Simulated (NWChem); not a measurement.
System: C$_{4}$H$_{4}$BN; SMILES C#CB1C=NC1

Input file for NWChem:

```
start job
memory heap 200 mb stack 900 mb global 1100 mb
geometry units angstroms noautoz
  C      0.054770    -2.760742     0.198967
  C      0.026499    -1.561016    -0.012349
  B     -0.020866    -0.077502    -0.329547
  C      1.043808     1.020002    -0.219100
  N      0.176026     1.678791     0.492376
  C     -1.083529     1.052362    -0.017492
  H      0.079283    -3.819576     0.387572
  H      2.117278     1.241524    -0.210805
  H     -1.468906     1.633522    -0.863856
  H     -1.864824     0.914949     0.744228
end
basis spherical
  C library def2-svp
  B library def2-svp
  N library def2-svp
  H library def2-svp
end
dft
  xc xpbe96 cpbe96
  iterations 150
  mulliken
end
task dft energy
```

Excerpt of the output:

```
             Northwest Computational Chemistry Package (NWChem) 7.3.0
             --------------------------------------------------------

 C1  symmetry detected

                             Geometry "geometry" -> ""
                             -------------------------

 Output coordinates in angstroms (scale by  1.889725989 to convert to a.u.)

  No.       Tag          Charge          X              Y              Z
 ---- ---------------- ---------- -------------- -------------- --------------
    1 C                    6.0000     0.02734738    -2.70667391     0.16540747
    2 C                    6.0000     0.01628042    -1.50711288    -0.04843135
    3 B                    5.0000    -0.00672673    -0.02382035    -0.36934524
    4 C                    6.0000     1.05537364     1.06894331    -0.20184994
    5 N                    7.0000     0.15294776     1.73264332     0.46025009
    6 C                    6.0000    -1.07964515     1.11131086    -0.11726023
    7 H                    1.0000     0.03656194    -3.76535751     0.35621183
    8 H                    1.0000     2.12779045     1.28555891    -0.13492816
    9 H                    1.0000    -1.41532224     1.69310414    -0.98411193
   10 H                    1.0000    -1.90216858     0.97848870     0.60060817

 Effective nuclear repulsion energy (a.u.)     170.7142626752

  pbe96 is a nonlocal functional; adding pw91lda local functional.

                                 NWChem DFT Module
                                 -----------------

 Summary of "ao basis" -> "ao basis" (spherical)
 ------------------------------------------------------------------------------
       Tag                 Description            Shells   Functions and Types
 ---------------- ------------------------------  ------  ---------------------
 C                          def2-svp                 6       14   3s2p1d
 B                          def2-svp                 6       14   3s2p1d
 N                          def2-svp                 6       14   3s2p1d
 H                          def2-svp                 3        5   2s1p

            General Information
            -------------------
          SCF calculation type: DFT
          Wavefunction type:  closed shell.
          No. of atoms     :    10
          No. of electrons :    40
           Alpha electrons :    20
            Beta electrons :    20
          Charge           :     0
          Spin multiplicity:     1
          Use of symmetry is: off; symmetry adaption is: off
          Maximum number of iterations: 150
          AO basis - number of functions:   104
                     number of shells:    48
          Convergence on energy requested:  1.00D-06
          Convergence on density requested:  1.00D-05
          Convergence on gradient requested:  5.00D-04

              XC Information
              --------------
          PerdewBurkeErnzerhof Exchange Functional  1.000
            Perdew 1991 LDA Correlation Functional  1.000 local
           PerdewBurkeErnz. Correlation Functional  1.000 non-local

             Grid Information
             ----------------
          Grid used for XC integration:  medium
          Radial quadrature: Mura-Knowles
          Angular quadrature: Lebedev.
          Tag              B.-S. Rad. Rad. Pts. Rad. Cut. Ang. Pts.
          ---              ---------- --------- --------- ---------
          C                   0.70       49          12.0       434
          B                   0.85       49          10.0       434
          N                   0.65       49          13.0       434
          H                   0.35       45          13.0       434
          Grid pruning is: on
          Number of quadrature shells:   474
          Spatial weights used:  Erf1

      Superposition of Atomic Density Guess
      -------------------------------------

 Sum of atomic energies:        -231.24453442

      Non-variational initial energy
      ------------------------------

 Total energy =    -234.685959
 1-e energy   =    -647.634332
 2-e energy   =     242.234111
 HOMO         =      -0.283451
 LUMO         =      -0.073899

     ---------------------------------------------
      Total Density - Mulliken Population Analysis
     ---------------------------------------------

    Atom       Charge   Shell Charges
 -----------   ------   -------------------------------------------------------
    1 C    6     6.08   1.99  0.98  0.55  1.84  0.69  0.03
    2 C    6     6.10   1.99  1.01  0.36  1.99  0.72  0.03
    3 B    5     4.89   1.99  0.96  0.24  1.33  0.28  0.10
    4 C    6     5.87   1.99  0.99  0.33  1.82  0.70  0.05
    5 N    7     7.36   1.99  1.09  0.63  2.22  1.39  0.03
    6 C    6     6.13   1.99  0.97  0.23  1.97  0.93  0.04
    7 H    1     0.88   0.63  0.22  0.03
    8 H    1     0.91   0.67  0.22  0.02
    9 H    1     0.88   0.67  0.18  0.03
   10 H    1     0.91   0.68  0.21  0.02

   convergence    iter        energy       DeltaE   RMS-Dens  Diis-err
 ---------------- ----- ----------------- --------- --------- ---------
 d= 0,ls=0.0,diis     1   -233.7666959108 -4.04D+02  1.21D-02  5.12D-01
 d= 0,ls=0.0,diis     2   -233.7444062225  2.23D-02  8.87D-03  6.45D-01
 d= 0,ls=0.0,diis     3   -233.7596335640 -1.52D-02  4.86D-03  5.61D-01
 d= 0,ls=0.0,diis     4   -233.8260855308 -6.65D-02  1.61D-03  2.83D-02
 d= 0,ls=0.0,diis     5   -233.8295742644 -3.49D-03  5.89D-04  4.76D-03
  Resetting Diis
 d= 0,ls=0.0,diis     6   -233.8299948334 -4.21D-04  3.05D-04  2.35D-03
 d= 0,ls=0.0,diis     7   -233.8302783497 -2.84D-04  2.73D-04  9.26D-05
 d= 0,ls=0.0,diis     8   -233.8302060642  7.23D-05  1.91D-04  6.01D-04
 d= 0,ls=0.0,diis     9   -233.8302890206 -8.30D-05  3.60D-05  3.40D-05
 d= 0,ls=0.0,diis    10   -233.8302933016 -4.28D-06  6.68D-06  6.40D-07
 d= 0,ls=0.0,diis    11   -233.8302933788 -7.72D-08  2.38D-06  1.15D-07

         Total DFT energy =     -233.830293378789
      One electron energy =     -652.145055481631
           Coulomb energy =      281.288689306524
    Exchange-Corr. energy =      -33.688189878907
 Nuclear repulsion energy =      170.714262675225

 Numeric. integr. density =       40.000001103775

                       DFT Final Molecular Orbital Analysis
                       ------------------------------------

 Vector   18  Occ=2.000000D+00  E=-2.698263D-01
              MO Center=  3.6D-02, -1.5D+00,  7.6D-02, r^2= 3.0D+00
   Bfn.  Coefficient  Atom+Function         Bfn.  Coefficient  Atom+Function
  ----- ------------  ---------------      ----- ------------  ---------------
    20      0.378622   2 C  pz                6      0.375127   1 C  pz
     9      0.213417   1 C  pz               23      0.196289   2 C  pz
    62      0.179440   5 N  pz               65     -0.119043   5 N  pz
    34     -0.113464   3 B  pz               19      0.111285   2 C  py
    48     -0.084942   4 C  pz               47      0.076236   4 C  py

 Vector   19  Occ=2.000000D+00  E=-2.471973D-01
              MO Center= -1.7D-02, -1.6D+00,  1.6D-02, r^2= 3.0D+00
   Bfn.  Coefficient  Atom+Function         Bfn.  Coefficient  Atom+Function
  ----- ------------  ---------------      ----- ------------  ---------------
     4      0.416422   1 C  px               18      0.357386   2 C  px
     7      0.260922   1 C  px               21      0.174989   2 C  px
    75     -0.160213   6 C  py               32      0.153408   3 B  px
    47      0.138071   4 C  py               73      0.129136   6 C  s
    45     -0.115789   4 C  s                78     -0.107422   6 C  py

 Vector   20  Occ=2.000000D+00  E=-2.147270D-01
              MO Center=  1.3D-01,  1.2D+00,  1.2D-01, r^2= 2.6D+00
   Bfn.  Coefficient  Atom+Function         Bfn.  Coefficient  Atom+Function
  ----- ------------  ---------------      ----- ------------  ---------------
    61      0.344112   5 N  py               62      0.294030   5 N  pz
    31     -0.258028   3 B  s                59     -0.250257   5 N  s
    64     -0.244058   5 N  py               75      0.214954   6 C  py
    65     -0.203577   5 N  pz               48      0.185427   4 C  pz
    30     -0.169310   3 B  s                34     -0.164487   3 B  pz

 Vector   21  Occ=0.000000D+00  E=-1.016559D-01
              MO Center=  1.6D-01,  9.3D-02, -5.0D-02, r^2= 4.1D+00
   Bfn.  Coefficient  Atom+Function         Bfn.  Coefficient  Atom+Function
  ----- ------------  ---------------      ----- ------------  ---------------
    34      0.373444   3 B  pz               61      0.364686   5 N  py
    64     -0.337434   5 N  py                9      0.289893   1 C  pz
     6      0.272125   1 C  pz               31      0.245583   3 B  s
    37     -0.243796   3 B  pz               45     -0.213532   4 C  s
    73     -0.190121   6 C  s                62     -0.183158   5 N  pz

 Vector   22  Occ=0.000000D+00  E=-5.955453D-02
              MO Center=  3.9D-01,  2.9D-01, -1.6D-01, r^2= 4.3D+00
   Bfn.  Coefficient  Atom+Function         Bfn.  Coefficient  Atom+Function
  ----- ------------  ---------------      ----- ------------  ---------------
    73      0.452461   6 C  s                51      0.415795   4 C  pz
    48      0.383293   4 C  pz               36     -0.325414   3 B  py
    96     -0.283380   9 H  s                37     -0.280771   3 B  pz
     9      0.271802   1 C  pz               50     -0.259539   4 C  py
    31     -0.255306   3 B  s                62      0.253701   5 N  pz

[...]
```

Level: PBE/def2-SVP. All runs use the structure optimised with PBE0/def2-SVP.
